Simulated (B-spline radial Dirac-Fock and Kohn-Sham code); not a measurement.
These are calculated numbers from a radial finite-basis atomic code; the model is Dirac-Fock energy differences between relaxed states, corrected for Breit and QED terms. No correlation.

Question: Identify the element and charge state from the binding energies below (tabulated ground configuration; the least bound level is included).

```
level  binding energy (eV)
3p1/2              11040.0
3d5/2               6666.4
5d5/2                339.3
5f7/2                116.3
6p3/2                86.17
   7s                22.05
   7p                 7.48
```

Answer: Mc: Z = 115 with 115 electrons, [Rn] 5f14 6d10 7s2 7p3.

Question: Identify the element and charge state from the binding energies below (tabulated ground configuration; the least bound level is included).

```csv
level,binding energy (eV)
K,124826.9
L1,28401.2
L2,27623.5
L3,23573.3
M1,11012.5
M2,10691.2
"M4,5",9131.6
```

Answer: Np⁷³⁺: Z = 93 with 20 electrons, [Ar] 3d2. The hydrogen-like estimate √(E/Ry) = 95.8 for the K level lies 2.8 above Z (screening lowers it, relativity raises it); the outermost level, at 9131.6 eV, points to the charge.
